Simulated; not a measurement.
A nudged elastic band was laid between two geometries of AlBrHS (4 atoms, charge 0, multiplicity 2).

Method: UKS B3LYP-D4/def2-SVP.

- movable images: 7
- climbing image: yes
- spring: 5.0 eV/Å²
- optimiser: quadratic models (default)
- start path: through a guess of the saddle point
- force threshold: 0.05 eV/Å
- iteration limit: 60
- end points: relaxed

First end point:

```xyz
4
Properties=species:S:1:pos:R:3
S 0.391 1.056 -0.726
Al -0.394 -0.522 0.613
Br 0.380 -2.637 0.223
H -0.322 2.043 -0.130
```

Last end point:

```xyz
4
Properties=species:S:1:pos:R:3
S 1.135 0.840 -1.554
Al -0.094 0.119 0.090
Br 0.022 -2.101 0.514
H -1.007 1.082 0.930
```

(1) What changes between the two ends?

(2) Give the energies along the band, and the barrier.

(3) What is the geometry of the highest image?

(4) What are the harmonic wavenumbers there?

Results:

(1) Bonds broken: S1–H4. Bonds formed: Al2–H4.

(2) The forces met the threshold. The highest image is number 4 of 0 to 8, 1.32 eV above the first end and 1.03 eV above the last; the last end lies 0.29 eV above the first. A vibrational analysis at the climbing image gives one clearly imaginary mode, 1247i cm⁻¹: a first-order saddle point.

```csv
image,path coordinate (Å),energy (eV),S1–H4 (Å),Al2–H4 (Å)
0,0.00,0.00,1.35,2.67
1,0.34,0.08,1.36,2.44
2,0.68,0.32,1.37,2.16
3,1.02,0.79,1.46,1.88
4,1.36,1.32,1.81,1.70
5,1.69,1.01,2.22,1.63
6,2.03,0.62,2.62,1.59
7,2.36,0.37,3.00,1.57
8,2.70,0.29,3.29,1.57
```

(3) 
```xyz
4
Properties=species:S:1:pos:R:3
S 0.215 1.290 -1.249
Al -0.010 -0.260 0.166
Br 0.180 -2.466 0.588
H -0.329 1.377 0.475
```

(4) 1247i, 130, 159, 334, 620, 1557 cm⁻¹.

The run took 2.4 min on 2 threads of Arm Neoverse V1, with other jobs on the host, peak memory 0.23 GiB.
